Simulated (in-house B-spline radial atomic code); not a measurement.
RPA and G0W0 for Mc⁴⁺, [Rn] 5f14 6d10 7s1, highest spin, as one setting changes: the highest l of the empty states. Start: PBE0. A dash marks a level of low quasi-particle weight. Computed with a B-spline radial code for spherical atoms: all electrons, scalar-relativistic (spin-free one-electron X2C), finite nucleus, each spin shell either full or empty, empty states to the listed l with an (l + 1/2)⁻⁴ tail; G0W0 by contour deformation at full frequency.

The configuration is carried over from the isoelectronic series.

Without the two-electron picture change, the correlation of inner shells comes somewhat too large for so heavy an element.

RPA overbinds a lone outer s electron by self-correlation, and G0W0 tends to as well.

| highest l of the empty states | RPA summed (Eh) | RPA extrapolated (Eh) | G0W0 level (eV) |
| --- | --- | --- | --- |
| 5 | -9.0446 | -11.007 | 7s up -60.34 |
| 6 | -9.7776 | -11.036 | 7s up -60.34 |
| 7 | -10.18 | -11.003 | 7s up -60.33 |
| 8 | -10.414 | -10.97 | 7s up -60.32 |
| 9 | ? | ? | ? |
| 10 | ? | ? | ? |
| 11 | -10.696 | -10.883 | 7s up -60.31 |

**Question.** What belongs in the row for 10?

**Answer.** RPA summed (Eh): -10.641; RPA extrapolated (Eh): -10.904; G0W0 level (eV): 7s up -60.31.

**Question.** What belongs in the row for 9?

**Answer.** RPA summed (Eh): -10.554; RPA extrapolated (Eh): -10.931; G0W0 level (eV): 7s up -60.32.

Run times: 7 timed runs behind this needed 14 to 26 s of wall time each (median 20 s), on one thread (processor not recorded).
